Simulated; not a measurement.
Reactions of BrH5O2Si2, SMILES `O[Si](O)([SiH3])Br`.

Program: an electronic-structure code. Geometries: PBE0-D4/def2-TZVP. ΔE: electronic, gas phase. CBS: MP2 limit from def2 TZ/QZ plus the TZ coupled-cluster correction, frozen cores. Functionals use def2-TZVPP. For Br, Ga outer-core shells are correlated without core-valence functions, which leaves a few kJ/mol of doubt a bond. Scalar relativity is left out up to krypton. One conformer a species, not always the lowest.

```tsv
reaction	ωB97X-V (kcal/mol)	B2PLYP (kcal/mol)	MP2/CBS(def2) (kcal/mol)	r2SCAN-D4 (kcal/mol)	CCSD(T)/CBS(def2) (kcal/mol)
`O[Si](O)([SiH3])Br` + `OC1=CS1` → `[SiH3]OC1=CS1` + `O[SiH](O)Br`	-21.9	-24.2	-25.4	-21.3	-23.2
`O[Si](O)([SiH3])Br` + `NC(O)O` → `OC(O)N[SiH3]` + `O[SiH](O)Br`	-9.5	-10.8	-11.7	-8.7	-10.0
`O[Si](O)([SiH3])Br` + `[SiH3][GaH][SH]` → `[SiH3][S][GaH][SiH3]` + `O[SiH](O)Br`	-14.2	-15.2	-18.0	-14.2	-15.5
`O[Si](O)([SiH3])Br` + `C[O][Ga]([OH])[Br]` → `C[O][Ga]([Br])[O][SiH3]` + `O[SiH](O)Br`	-23.6	-25.5	-25.9	-22.6	-24.4
`O[Si](O)([SiH3])Br` + `[CH3][AlH][OH]` → `[CH3][AlH][O][SiH3]` + `O[SiH](O)Br`	-26.0	-28.1	-28.2	-25.2	-26.7
`O[Si](O)([SiH3])Br` + `[OH][Ga]([Cl])[Cl]` → `[SiH3][O][Ga]([Cl])[Cl]` + `O[SiH](O)Br`	-23.4	-25.3	-25.8	-22.3	-24.3
```

Largest T1 diagnostic: 0.014, for `[SiH3][GaH][SH]`.

Wall times of runs on species here: PBE0-D4/def2-TZVP vibrational analysis (11 runs), 61 s to 9.2 min each. They ran on 2 to 4 threads of various Arm Neoverse and Intel Xeon processors (where recorded), plus one NVIDIA H100 GPU for one of the runs. Some shared hosts and GPUs; development build.
